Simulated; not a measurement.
Reaction (ligand exchange at the Si–C bond): `C[SiH2]C(F)Br` + `S[SiH](Cl)Cl` → `C[SiH2]S[SiH](Cl)Cl` + `FCBr`

Isolated molecules relaxed with PBE0-D4/def2-TZVP; ΔE leaves out vibrations. CBS: MP2 limit from def2 TZ/QZ plus the TZ coupled-cluster correction, frozen cores. DFT in def2-TZVPP. B3LYP here is the variant with VWN-RPA as its local correlation; programs differ in this. For Br outer-core shells are correlated without core-valence functions, which leaves a few kJ/mol of doubt a bond. Scalar relativity is left out up to krypton. One conformer a species, not always the lowest.

`C[SiH2]C(F)Br`:

Z-matrix (Å, degrees):
```
C
Si 1 1.859
H 1 1.092 2 110.4
H 1 1.091 2 110.8 3 -120.3
H 1 1.092 2 110.3 3 119.6
C 2 1.908 1 110.1 3 -177.1
H 2 1.485 1 113.1 3 64.0
H 2 1.489 1 111.5 3 -59.5
Br 6 1.956 2 109.1 1 -61.1
F 6 1.368 2 111.2 1 59.1
H 6 1.091 2 114.8 1 -177.8
```

`S[SiH](Cl)Cl`:

Cartesian coordinates in Å:
```
S 1.312 0.657 -0.905
Si -0.378 -0.226 0.007
Cl -0.922 -1.766 -1.208
Cl 0.045 -0.928 1.878
H 1.456 1.562 0.080
H -1.514 0.701 0.148
```

`C[SiH2]S[SiH](Cl)Cl`:

```xyz
12

C     1.582   -0.402   -0.514
Si   -0.100   -1.051   -0.969
S    -1.650    0.455   -0.874
Si   -1.413    1.227    1.066
Cl   -1.020   -0.240    2.439
Cl    0.113    2.586    1.183
H     1.836    0.476   -1.110
H     1.633   -0.130    0.542
H     2.329   -1.179   -0.702
H    -0.161   -1.457   -2.395
H    -0.490   -2.199   -0.116
H    -2.658    1.915    1.449
```

`FCBr`:

Cartesian coordinates in Å:
```
F -0.214 0.682 -1.175
C 0.156 -0.003 -0.071
Br -1.350 -0.245 1.119
H 0.500 -0.996 -0.352
H 0.906 0.562 0.479
```

**Question.** Is it downhill or uphill in electronic energy at CCSD(T)/CBS, and by how much? (Estimate.)

**Answer.** The program gave: Downhill: ΔE = -82.7 kJ/mol.

**Question.** What do these levels give: r2SCAN-D4, PBE0-D4, B3LYP-D4, ωB97M-V, r2SCAN, SCS-MP2/def2-TZVPP, CCSD/def2-TZVPP, HF/def2-QZVPP, SCS-MP2/def2-QZVPP, HF/CBS(def2), MP2/CBS(def2), CCSD/CBS(def2)? (Estimate.)

**Answer.** The calculation gave: r2SCAN-D4 -83.8, PBE0-D4 -87.8, B3LYP-D4 -84.4, ωB97M-V -82.0, r2SCAN -81.9, SCS-MP2/def2-TZVPP -84.7, CCSD/def2-TZVPP -80.3, HF/def2-QZVPP -82.0, SCS-MP2/def2-QZVPP -85.5, HF/CBS(def2) -82.0, MP2/CBS(def2) -90.0, CCSD/CBS(def2) -81.5 kJ/mol.

Largest T1 diagnostic among the species: 0.010.

The D4 term adds −9.6 kJ/mol with B3LYP and −5.8 kJ/mol with PBE0; it sums over pairs of atoms, weighted by their polarisabilities, and B3LYP, whose exchange is more repulsive, gets the larger term. From PBE to PBE0 (25 % exact exchange), in def2-TZVPP and without D4, ΔE moves by −4.4 kJ/mol.

Wall-clock times of runs on species here (5 to 12 atoms): PBE0-D4/def2-TZVPP single point (4 runs), 0.85 to 6.5 s each on 2 threads, plus one NVIDIA H100 GPU for one of the runs; B3LYP-D4/def2-TZVPP single point (4 runs), 1.1 to 9.6 s each on 2 threads, plus one NVIDIA H100 GPU for one of the runs; B97M-V/def2-TZVPP single point (2 runs), 2.6 to 6 s each on 2 threads; MP2/def2-QZVPP single point (4 runs), 3.6 to 12 s each on 2 threads, plus one NVIDIA H100 GPU for 2 of the runs; wB97M-V/def2-TZVPP single point (4 runs), 2.9 to 21 s each on 2 threads, plus one NVIDIA H100 GPU for one of the runs; PBE0-D4/def2-TZVP vibrational analysis (2 runs), 14 to 68 s each on 2 threads. The processor was AMD EPYC 7R13 (where recorded). Some hosts and some GPUs were shared with other jobs. The program was a development build.
